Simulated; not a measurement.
Relaxation of S(SiH3)2 (start shape: linear). Method: PBE0/def2-TZVP, restricted.

Input:
```yaml
crystal:
  periodic: [false, false, false]
  atoms:
    - { symbol: S, position_ang: [0.0, 0.0, 0.0] }
    - { symbol: Si, position_ang: [0.0, 0.0, 2.1569] }
    - { symbol: H, position_ang: [-1.3951, 0.0, 2.6509] }
    - { symbol: H, position_ang: [0.6976, -1.2082, 2.6509] }
    - { symbol: H, position_ang: [0.6976, 1.2082, 2.6509] }
    - { symbol: Si, position_ang: [0.0, 0.0, -2.1569] }
    - { symbol: H, position_ang: [1.3951, 0.0, -2.6509] }
    - { symbol: H, position_ang: [-0.6976, -1.2082, -2.6509] }
    - { symbol: H, position_ang: [-0.6976, 1.2082, -2.6509] }
basis:
  gaussian: { orbitals: def2-TZVP }
hamiltonian:
  xc: pbe0
magnetization:
  spin_polarized: false
relax:
  f_tol: 0.004
  max_steps: 150
  escape_saddle: false
```

Output:

```
[...]
integrals: 0.07 GiB planned
1071 factors; their error is unknown
mean field: 0.59 GiB planned
mean field evaluation 1: about -26677.8243 eV, gradient 1.6e1 eV
mean field evaluation 2: about -26678.0688 eV, gradient 1.3e1 eV
mean field evaluation 4: about -26678.4792 eV, gradient 3.0e-1 eV
mean field evaluation 8: about -26678.5703 eV, gradient 1.4e-1 eV
mean field -26678.57032336 eV, -980.4193759989 hartree, gradient 4.1e-5 eV, S^2 0.000000; 0 other end points of the search recorded, 0 dependent functions left out
the calculation of the forces begins
reference -26678.57036049 eV, -980.4193773636 hartree; 25, 25 occupied and 122, 122 virtual orbitals, 1071 factors
relax step   1: F+E_penalty+E_count = -26678.57032336 eV  Δ(F+E_penalty+E_count) = +0.000e0 eV  max|allowed force component| = 6.773e-1 eV/Å  Δτ_max = 0.0000 Å  (25 SCF iters, accepted)
these checks for a lower state are left out or cut short: starts, cluster_reference, orbital_swaps, neighbouring_geometries, increment
integrals: 0.07 GiB planned
1071 factors; their error is unknown
mean field: 0.59 GiB planned
mean field evaluation 16: about -26678.5198 eV, gradient 2.9e0 eV
mean field -26678.62494930 eV, -980.4213834651 hartree, gradient 1.6e-5 eV, S^2 0.000000; 0 other end points of the search recorded, 0 dependent functions left out
the calculation of the forces begins
reference -26678.62498632 eV, -980.4213848259 hartree; 25, 25 occupied and 122, 122 virtual orbitals, 1071 factors
relax step   2: F+E_penalty+E_count = -26678.62494930 eV  Δ(F+E_penalty+E_count) = -5.463e-2 eV  max|allowed force component| = 3.515e-1 eV/Å  Δτ_max = 0.0951 Å  (26 SCF iters, accepted)
these checks for a lower state are left out or cut short: starts, cluster_reference, orbital_swaps, neighbouring_geometries, increment
integrals: 0.07 GiB planned
1071 factors; their error is unknown
mean field: 0.59 GiB planned
mean field -26678.63364379 eV, -980.4217029819 hartree, gradient 1.5e-5 eV, S^2 0.000000; 0 other end points of the search recorded, 0 dependent functions left out
the calculation of the forces begins
reference -26678.63368065 eV, -980.4217043364 hartree; 25, 25 occupied and 122, 122 virtual orbitals, 1071 factors
relax step   3: F+E_penalty+E_count = -26678.63364379 eV  Δ(F+E_penalty+E_count) = -8.694e-3 eV  max|allowed force component| = 9.115e-2 eV/Å  Δτ_max = 0.0173 Å  (27 SCF iters, accepted)
these checks for a lower state are left out or cut short: starts, cluster_reference, orbital_swaps, neighbouring_geometries, increment
integrals: 0.07 GiB planned
1071 factors; their error is unknown
mean field: 0.59 GiB planned
mean field evaluation 32: about -26678.5437 eV, gradient 2.8e-1 eV
mean field -26678.63408847 eV, -980.4217193235 hartree, gradient 1.7e-5 eV, S^2 0.000000; 0 other end points of the search recorded, 0 dependent functions left out
the calculation of the forces begins
reference -26678.63412527 eV, -980.4217206761 hartree; 25, 25 occupied and 122, 122 virtual orbitals, 1071 factors
relax step   4: F+E_penalty+E_count = -26678.63408847 eV  Δ(F+E_penalty+E_count) = -4.447e-4 eV  max|allowed force component| = 1.362e-3 eV/Å  Δτ_max = 0.0035 Å  (22 SCF iters, accepted)
integrals: 0.07 GiB planned
1071 factors; their error is unknown
mean field: 0.59 GiB planned
mean field -26678.63408847 eV, -980.4217193235 hartree, gradient 1.7e-5 eV, S^2 0.000000; 1 other end points of the search recorded, 0 dependent functions left out
the calculation of the forces begins
reference -26678.63412527 eV, -980.4217206761 hartree; 25, 25 occupied and 122, 122 virtual orbitals, 1071 factors
Total energy: -26678.63412527 eV, -980.4217206761 hartree
Atom 0 at     0.000000    -0.000000    -0.000000 Å, force     0.000000    -0.000000    -0.000000 eV/Å
Atom 1 at     0.000018    -0.000000     2.098012 Å, force     0.000003     0.000000     0.001362 eV/Å
Atom 2 at    -1.402900     0.000000     2.575110 Å, force    -0.001074     0.000000     0.000583 eV/Å
Atom 3 at     0.701484    -1.214970     2.575086 Å, force     0.000536    -0.000928     0.000583 eV/Å
Atom 4 at     0.701484     1.214970     2.575086 Å, force     0.000536     0.000928     0.000583 eV/Å
Atom 5 at    -0.000018     0.000000    -2.098012 Å, force    -0.000003     0.000000    -0.001362 eV/Å
Atom 6 at     1.402900     0.000000    -2.575110 Å, force     0.001074     0.000000    -0.000583 eV/Å
Atom 7 at    -0.701484    -1.214970    -2.575086 Å, force    -0.000536    -0.000928    -0.000583 eV/Å
Atom 8 at    -0.701484     1.214970    -2.575086 Å, force    -0.000536     0.000928    -0.000583 eV/Å
Dipole moment:    -0.000000    -0.000000    -0.000000 e Å
```

Vibrations at the relaxed geometry, end of the output:

```
Atom 0 at     0.000000     0.000000     0.000000 Å, force     0.000000    -0.000000    -0.000000 eV/Å
Atom 1 at     0.000018     0.000000     2.098012 Å, force     0.000003    -0.000000     0.001363 eV/Å
Atom 2 at    -1.402900     0.000000     2.575110 Å, force    -0.001075     0.000000     0.000583 eV/Å
Atom 3 at     0.701484    -1.214970     2.575086 Å, force     0.000536    -0.000928     0.000583 eV/Å
Atom 4 at     0.701484     1.214970     2.575086 Å, force     0.000536     0.000928     0.000583 eV/Å
Atom 5 at    -0.000018     0.000000    -2.098012 Å, force    -0.000003     0.000000    -0.001363 eV/Å
Atom 6 at     1.402900     0.000000    -2.575110 Å, force     0.001075     0.000000    -0.000583 eV/Å
Atom 7 at    -0.701484    -1.214970    -2.575086 Å, force    -0.000536    -0.000928    -0.000583 eV/Å
Atom 8 at    -0.701484     1.214970    -2.575086 Å, force    -0.000536     0.000928    -0.000583 eV/Å
Dipole moment:    -0.000000    -0.000000     0.000000 e Å
Vibrations: -199.08 -199.05 -41.23 390.63 562.59 562.62 649.21 665.66 665.68 907.96 941.01 941.01 941.68 941.68 959.84 2236.32 2240.48 2249.00 2249.03 2250.40 2250.42 cm⁻¹, zero-point energy 1.401345 eV
```

Outcome: the intended bonds are there, in a shape that is linear; saddle of order 3, 199i, 199i, 41i cm⁻¹. The symmetry of the start probably held the run here. Following the imaginary modes down leads 26.2 kcal/mol lower, to a minimum (same bonds, bent, 99°; C2v). Bonds are judged by distance (1.2 times the sum of covalent radii, 1.32 for bridging hydrogen, 1.5 where pieces are held stiffly; atoms across a flat four-ring of two O, N, S or halogen bridges, and doubly bridged s-block atoms, are not joined).
